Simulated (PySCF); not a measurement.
## The third ionisation energy along the noble gases

All values are computed (PySCF 2.14, energy differences of UHF-based or UKS calculations, no spin-orbit coupling). Values in eV. The last column holds reference values (NIST; (s) semi-empirical, (t) theoretical, else measured). Unmarked ones compare directly (S terms, centres of terms, or small fine structure); those marked * lie between the lowest fine-structure levels and include a spin-orbit shift.

```csv
element,configurations,UHF,LDA,PBE,PBE0,SCS-MP2 (valence),CCSD(T) (valence),reference
"Ne (aug-cc-pVDZ, non-relativistic)",[He] 2s2 2p4 → [He] 2s2 2p3,61.710,63.623,63.890,63.705,62.463,62.484,63.423 *
"Ar (aug-cc-pV(D+d)Z, non-relativistic)",[Ne] 3s2 3p4 → [Ne] 3s2 3p3,39.320,40.826,40.704,40.690,39.828,39.838,40.735 ± 0.012 (s) *
"Kr (aug-cc-pVDZ-PP with ECP10MDF, ECP)",[Ar] 3d10 4s2 4p4 → [Ar] 3d10 4s2 4p3,34.247,35.684,35.398,35.430,34.671,34.696,35.838 ± 0.02 *
"Xe (aug-cc-pVDZ-PP with ECP28MDF, ECP)",[Kr] 4d10 5s2 5p4 → [Kr] 4d10 5s2 5p3,29.264,30.745,30.410,30.422,29.633,n/a,31.05 ± 0.04 (s) *
"Rn (aug-cc-pVDZ-PP with ECP60MDF, ECP)",[Xe] 4f14 5d10 6s2 6p4 → [Xe] 4f14 5d10 6s2 6p3,27.435,28.969,28.602,28.602,27.794,27.833,29.4 ± 1 (s) *
```

For Rn a determinant mixes LS terms or the coupling is close to jj, so these rows are model values.

"Valence" correlates the outer s and p shells and, in groups 3 to 12 and the f block, the outer d or f shell, open or full, or the next shell where the ion has no valence electron left; the wider scheme adds the next inner shell.
